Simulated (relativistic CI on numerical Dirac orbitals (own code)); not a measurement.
Radial Dirac CI calculation of Hs II.

Command:

```sh
python run_levels.py task.json out
```

Input:

```
atom Hs  Z=108  charge=1  electrons=107
nucleus A=269  rms_radius_fm=5.9666
hamiltonian dirac-coulomb  breit=on  qed=on  c_scale=1
orbitals kli  potential=per-configuration
slater_scale 2
correlation none
mixing on
grid step=0.0125 r_max=196.9
scf mixing=0.4 start=green max_iterations=59 tolerance=2e-08 node_fill=0.05
configurations
  [Rn] 5f14 6d5 7s2
  [Rn] 5f14 6d6 7s
  [Rn] 5f14 6d7
  [Rn] 5f14 6d6 7p
  [Rn] 5f14 6d5 7s 8s
end
```

Output:

```
SCF 1: [Rn] 5f14 6d5 7s2
 iter      energy (Ha)   residual   last orbital (Ha)
    1    -42789.786133   2.91e+00     -1.17789
    2    -42831.948318   1.29e+00     -0.71352
    3    -42836.191939   5.56e-01     -0.70207
    4    -42837.146089   1.71e-01     -0.74192
    5    -42837.211575   2.59e-02     -0.74652
    6    -42837.218039   2.71e-03     -0.74837
    7    -42837.218744   5.54e-04     -0.74973
    8    -42837.218850   5.43e-04     -0.74984
    9    -42837.218799   6.22e-05     -0.74977
   10    -42837.218788   2.78e-06     -0.74978
   11    -42837.218789   5.23e-07     -0.74978
   12    -42837.218788   1.13e-08     -0.74978
SCF 2: [Rn] 5f14 6d6 7s
 iter      energy (Ha)   residual   last orbital (Ha)
    1    -42788.778579   2.92e+00     -1.17789
    2    -42831.922252   1.28e+00     -0.70044
    3    -42836.148943   5.53e-01     -0.67359
    4    -42837.150467   8.43e-02     -0.71296
    5    -42837.162872   2.69e-02     -0.70526
    6    -42837.169749   2.92e-03     -0.70637
    7    -42837.170725   5.99e-04     -0.70778
    8    -42837.170804   4.66e-04     -0.70779
    9    -42837.170768   5.02e-05     -0.70769
   10    -42837.170763   1.80e-06     -0.70770
   11    -42837.170762   5.75e-07     -0.70770
   12    -42837.170762   1.72e-08     -0.70770
SCF 3: [Rn] 5f14 6d7
 iter      energy (Ha)   residual   last orbital (Ha)
    1    -42787.687724   2.92e+00     -1.58726
    2    -42831.839949   1.28e+00     -0.64930
    3    -42836.074700   5.47e-01     -0.54228
    4    -42837.060948   1.13e-01     -0.58100
      ... 21 steps not shown
SCF 5: [Rn] 5f14 6d5 7s 8s
 iter      energy (Ha)   residual   last orbital (Ha)
    1    -42790.197986   2.90e+00     -0.31140
    2    -42831.510009   1.29e+00     -0.25397
    3    -42835.850673   5.37e-01     -0.24333
    4    -42836.801535   9.41e-02     -0.24295
    5    -42836.807332   2.64e-02     -0.24171
    6    -42836.810744   1.08e-02     -0.24113
    7    -42836.813915   3.49e-03     -0.24142
    8    -42836.813229   4.30e-04     -0.24133
    9    -42836.813338   3.60e-05     -0.24134
   10    -42836.813334   5.86e-06     -0.24134
   11    -42836.813333   1.28e-06     -0.24134
   12    -42836.813333   1.86e-08     -0.24134
orbital energies (Ha): 5f5/2 -2.1865  5f7/2 -2.0243  6s -4.3457  6p1/2 -3.1485  6p3/2 -2.0270  6d3/2 -0.7378  6d5/2 -0.6605  7s -0.7498
configuration averages (Ha): Dirac-Coulomb, Breit, QED
  6d5 7s2                     -42837.218788   68.927135   49.613706
  6d6 7s                      -42837.170762   68.925985   49.611755
  6d7                         -42837.081823   68.924895   49.609924
  6d6 7p                      -42836.896059   68.925669   49.610283
  6d5 7s 8s                   -42836.813333   68.926322   49.612430
levels: no., configuration, term, J, E (cm-1), weight
   1 6d5 7s2                6S   5/2              0.0  0.79
   2 6d6 7s                 6D   9/2          11742.3  0.93
   3 6d6 7s                 6D   5/2          16870.7  0.40
   4 6d6 7s                 6D   7/2          17095.6  0.96
   5 6d6 7s                 6D   3/2          18607.6  0.47
   6 6d6 7s                 6D   1/2          20295.9  0.55
   7 6d6 7s                 6D   5/2          22722.3  0.52
   8 6d6 7s                 6D   3/2          26246.9  0.46
   9 6d6 7s                 6D   1/2          28411.1  0.41
  10 6d5 7s2                4G   5/2          31349.2  0.48
  11 6d5 7s2                4G   7/2          32486.5  0.31
  12 6d6 7s                 2D   3/2          35339.1  0.15
  13 6d5 7s2                4G   7/2          35994.0  0.23
  14 6d5 7s2                4G   11/2         36074.7  0.68
lowest total energy -42719.021124 Ha
end: converged
```

Against the reference input this run has: Slater scale 2. The reference run ends at -42718.876618 Ha with Breit and QED terms. The iteration limit was 59 against 150. This setting is bad on purpose; its numbers may not be properties of the ion.

With so few configurations and no correlation, terms lie too far apart (by 10 to 50 % or more near neutrality), their order can be wrong, and levels of other configurations are missing. Terms and fine structure of an open d or f shell near neutrality can be off by tens of per cent either way.
